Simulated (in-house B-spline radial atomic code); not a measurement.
**RPA and G0W0 on BLYP: the meitnerium ion Mt⁴⁺**

Configuration [Rn] 5f14 6d5, highest spin, mean-field start BLYP. Computed with an all-electron radial atomic-structure program (B-spline basis): all electrons, scalar-relativistic (spin-free one-electron X2C), finite nucleus, each spin shell either full or empty, empty states to l = 9 with an (l + 1/2)⁻⁴ tail; G0W0 by contour deformation at full frequency.

Without the two-electron picture change, the correlation of inner shells comes somewhat too large for so heavy an element.

Command:
```bash
python run_gw.py task.json out
```
Settings (radii: box in bohr, nucleus in fm):
```
Z                        109
electrons                105
configuration            [Rn] 5f14 6d5
hamiltonian              x2c
method                   b88,lyp
lmax                     9
rms_radius               6.01962
spin_polarised           True
box_radius               11.96
intervals                66
```

Run time, properties included: 14 s on 1 thread of Arm Neoverse V2, with other jobs on the host.

Energies (hartree):

| term | value |
| --- | --- |
| mean-field total | -43684.59349 |
| Hartree-Fock functional on these orbitals | -43667.66767 |
| direct second order | -11.647 |
| second-order exchange | 2.8161 |
| SOSEX correction | 2.6688 |

(1) What is the RPA correlation energy, and what remains with SOSEX?

Quasi-particle levels (eV):

```tsv
level	occupied	mean field	Σx - vxc	Σc	QP weight	G0W0
6d up	yes	-47.20	-6.67	?	?	?
5f down	yes	-92.76	-14.59	3.58	0.887	-103.77
6p down	yes	-93.24	-9.14	0.11	0.905	-102.28
7s up	no	-44.88	5.81	-1.91	0.943	-40.98
```

G0W0 = mean field + (Σx - vxc) + Σc, with Σc (partial-wave tail included) taken at the quasi-particle energy. Only the outer levels were computed. Levels of low weight are left out.

(2) Where does G0W0 put 6d up?

Results:

(1) RPA gives -10.289 hartree (-2.67 eV per electron); RPA + SOSEX gives -7.6206, and the second-order doubles -8.8304 hartree (no singles). SOSEX takes back 26 % of the RPA value.

(2) At -54.59 eV, with Σc = -0.73 eV and a quasi-particle weight of 0.914. The tabulated removal energy is 50 ± 1.9 eV (NIST, tabulated theory); the calculation leaves out spin-orbit coupling, Breit and QED terms, and what these don't explain is the method's own error.
